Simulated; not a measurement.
Conformers of `C[C@@H]1CCC[C@H](C)C1`, each relaxed with PBE0-D4/def2-TZVP. CBS adds the triple-zeta coupled-cluster correction to the MP2 limit.

Not all of them had a frequency check.

Conformer A:

Cartesian coordinates in Å:
```
C 2.655 0.321 -0.503
C 1.202 -0.108 -0.603
C 0.377 0.889 -1.408
C -1.086 0.481 -1.491
C -1.682 0.274 -0.106
C -0.881 -0.730 0.714
C -1.466 -0.910 2.104
C 0.583 -0.311 0.775
H 3.105 0.440 -1.492
H 3.249 -0.411 0.052
H 2.740 1.280 0.018
H 1.163 -1.072 -1.130
H 0.453 1.875 -0.930
H 0.800 0.999 -2.412
H -1.660 1.233 -2.042
H -1.169 -0.452 -2.062
H -1.698 1.233 0.430
H -2.724 -0.054 -0.184
H -0.929 -1.697 0.193
H -0.905 -1.651 2.680
H -2.508 -1.239 2.059
H -1.440 0.033 2.660
H 1.160 -1.054 1.337
H 0.659 0.630 1.340
```

Conformer B:

Z-matrix (Å, degrees):
```
C
C 1 1.525
H 1 1.093 2 111.2
H 1 1.094 2 110.3 3 119.4
H 1 1.091 2 112.8 3 -120.8
C 2 1.533 1 114.4 3 49.2
C 2 1.530 1 112.0 3 175.3
H 2 1.097 1 106.2 3 -67.7
C 6 1.533 2 116.3 1 77.9
H 6 1.096 2 109.7 1 -47.3
H 6 1.097 2 107.2 1 -162.2
C 7 1.522 2 112.5 1 -76.3
H 7 1.097 2 108.9 1 163.5
H 7 1.095 2 109.8 1 47.2
C 9 1.529 6 110.1 2 49.2
C 9 1.525 6 114.4 2 -77.9
H 9 1.097 6 106.3 2 165.2
H 12 1.094 7 109.9 2 -179.0
H 12 1.095 7 110.1 2 64.7
H 15 1.097 9 108.8 6 68.0
H 15 1.095 9 109.8 6 -175.7
H 16 1.091 9 112.8 6 71.2
H 16 1.093 9 110.3 6 -169.0
H 16 1.093 9 111.1 6 -49.6
```

(1) Which is lowest in electronic energy at CCSD(T)/CBS (frozen core, def2 sets), and by how much? (Estimate.)

(2) Give the energies relative to A (kJ/mol) with PBE-D4/def2-TZVPP, r2SCAN-D4/def2-TZVPP, PBE0-D4/def2-TZVPP, ωB97M-V/def2-TZVPP, r2SCAN/def2-TZVPP, HF/def2-TZVPP, MP2/def2-TZVPP. (Estimate.)

## Answers

(1) The calculation gave: A; B lies 21.8 kJ/mol higher.

(2) The program gave:
```
               level     B
   PBE-D4/def2-TZVPP  20.6
r2SCAN-D4/def2-TZVPP  23.7
  PBE0-D4/def2-TZVPP  21.4
  ωB97M-V/def2-TZVPP  21.3
   r2SCAN/def2-TZVPP  24.8
       HF/def2-TZVPP  29.2
      MP2/def2-TZVPP  21.3
```

Wall times of runs on species here (24 atoms): PBE-D4/def2-TZVPP single point (2 runs), 3.6 to 4.1 s each; PBE0-D4/def2-TZVPP single point (2 runs), 4 to 4.5 s each; r2SCAN-D4/def2-TZVPP single point (2 runs), 4.1 to 5.5 s each; wB97M-V/def2-TZVPP single point (2 runs), 4.6 to 9.5 s each; PBE0-D4/def2-TZVP relaxation (2 runs), 7.5 to 9.5 s each; CCSD(T)/def2-TZVPP single point (2 runs), 27 to 29 s each. They ran on one NVIDIA H100 GPU, with 4 threads of AMD EPYC 7R13. The hosts and some GPUs were shared, so the times are rough. The program was a development build.
